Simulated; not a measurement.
Reactions of `[F][Y]([F])[F]`.

Calculated with an electronic-structure code (gas phase, PBE0-D4/def2-TZVP geometries, no zero-point term in ΔE). CCSD(T)/CBS adds triple-zeta CCSD(T) − MP2 to the extrapolated MP2 energy (def2 sets, frozen cores). This one scheme is used for every species. def2 core potentials past Kr. For Y outer-core shells are correlated without core-valence functions, which leaves a few kJ/mol of doubt a bond. One conformer a species, not always the lowest.

Question: Order these by ΔE at CCSD(T)/CBS, lowest first. (An estimate is asked.)
A. `[F][Y]([F])[F]` + NH₃ → `[NH2][Y]([F])[F]` + H–F
B. `[F][Y]([F])[F]` + HCl → `[F][Y]([F])[Cl]` + H–F
C. `[F][Y]([F])[F]` + H₂O → `[OH][Y]([F])[F]` + H–F
D. `[F][Y]([F])[F]` + CH₄ → `[CH3][Y]([F])[F]` + H–F

Answer: B (-6.2 kJ/mol), C (+51.6 kJ/mol), A (+125.8 kJ/mol), D (+254.6 kJ/mol).

Largest T1 diagnostic: 0.015, for `[F][Y]([F])[F]`.

Wall-clock times of runs on species here: PBE0-D4/def2-TZVP vibrational analysis (10 runs), 0.8 s to 2.2 min each. They ran on 2 to 4 threads of AMD EPYC 7R13 or Arm Neoverse V1 (where recorded). Some shared hosts; development build.
